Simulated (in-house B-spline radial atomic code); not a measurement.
Successive ionisation energies of copernicium; each step leads to the configuration of the next row (after the last: [Rn] 5f7). Dirac energy differences include first-order Breit, QED and recoil terms. NIST's values go from ground level to ground level; the uncertainty of those that are theory runs from under 0.1 % in few-electron ions to several per cent in heavy many-electron ones. Computed with an all-electron radial atomic-structure program (B-spline basis): Dirac-Hartree-Fock, average of the configuration, finite nuclei.

For ions that NIST doesn't list, the configuration is carried over from the isoelectronic series.

| ion | configuration | ionisation energy (eV) | highest orbital | largest mean radius (bohr) |
| --- | --- | --- | --- | --- |
| Cn7+ | [Rn] 5f14 6d5 | 100.6 | 6d5/2 | 1.47 |
| Cn8+ | [Rn] 5f14 6d4 | 116.2 | 6d5/2 | 1.439 |
| Cn9+ | [Rn] 5f14 6d3 | 132.2 | 6d5/2 | 1.4107 |
| Cn10+ | [Rn] 5f14 6d2 | ? | ? | ? |
| Cn11+ | [Rn] 5f14 6d1 | 165.5 | 6d5/2 | 1.3603 |
| Cn12+ | [Rn] 5f14 | ? | ? | ? |
| Cn13+ | [Rn] 5f13 | 303.3 | 6p3/2 | 1.1084 |
| Cn14+ | [Rn] 5f12 | ? | ? | ? |
| Cn15+ | [Rn] 5f11 | 363.1 | 6p3/2 | 1.0719 |
| Cn16+ | [Rn] 5f10 | 393.9 | 6p3/2 | 1.0552 |
| Cn17+ | [Rn] 5f9 | 425.4 | 6p3/2 | 1.0393 |
| Cn18+ | [Rn] 5f8 | 457.4 | 6p3/2 | 1.0242 |

(1) Fill in the row of Cn10+.

(2) Fill in the row of Cn12+.

(3) Fill in the row of Cn14+.

(4) Where is the largest jump?

Answers

(1) ionisation energy (eV): 148.6; highest orbital: 6d5/2; largest mean radius (bohr): 1.3845.

(2) ionisation energy (eV): 274.5; highest orbital: 6p3/2; largest mean radius (bohr): 1.1284.

(3) ionisation energy (eV): 332.9; highest orbital: 6p3/2; largest mean radius (bohr): 1.0896.

(4) From Cn11+ to Cn12+, by a factor of 1.66 (165.47 to 274.46 eV); the highest orbital goes from 6d5/2 to 6p3/2.

Time and hardware: 13 timed runs behind this took 1 to 2.8 s of wall time each (median 1.8 s), on one thread (processor not recorded).
